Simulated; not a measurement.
Consider the cleavage of the B–Si bond: `CB[SiH2]O` + `N[SiH](O)F` → `CBO[SiH](N)F` + `O[SiH3]`.

Program: an electronic-structure code. Geometries: PBE0-D4/def2-TZVP. ΔE: electronic, gas phase. CCSD(T)/CBS adds triple-zeta CCSD(T) − MP2 to the extrapolated MP2 energy (def2 sets, frozen cores). This one scheme is used for every species. Functionals use def2-TZVPP. One conformer a species, not always the lowest.

CCSD(T)/CBS gives -164.4 kJ/mol.

**Question.** Another level gave -155.8 kJ/mol. Which?
A. PBE/def2-TZVPP
B. r2SCAN-D4/def2-TZVPP
C. CCSD(T)/def2-TZVPP
D. PBE0-D4/def2-TZVPP

**Answer.** D. PBE0-D4 -155.8, CCSD(T)/def2-TZVPP -166.7, r2SCAN-D4 -162.0, PBE -151.1 kJ/mol.

Largest T1 diagnostic among the species: 0.012.

From PBE to PBE0 (25 % exact exchange), in def2-TZVPP and without D4, ΔE moves by −4.8 kJ/mol. In def2-TZVPP, CCSD(T) changes the Hartree–Fock value by +15.9 kJ/mol (the triples alone add +1.0 kJ/mol) and MP2 changes it by +10.9 kJ/mol.

CCSD(T)/CBS has its own doubt, a few kJ/mol and more with outer-core shells, so smaller differences from it don't rank the levels.

Wall times of runs on species here: PBE0-D4/def2-TZVP vibrational analysis (3 runs), 22 s to 2.7 min each. They ran on 2 threads of AMD EPYC 7R13 or Arm Neoverse V2 (where recorded). Some shared hosts; development build.
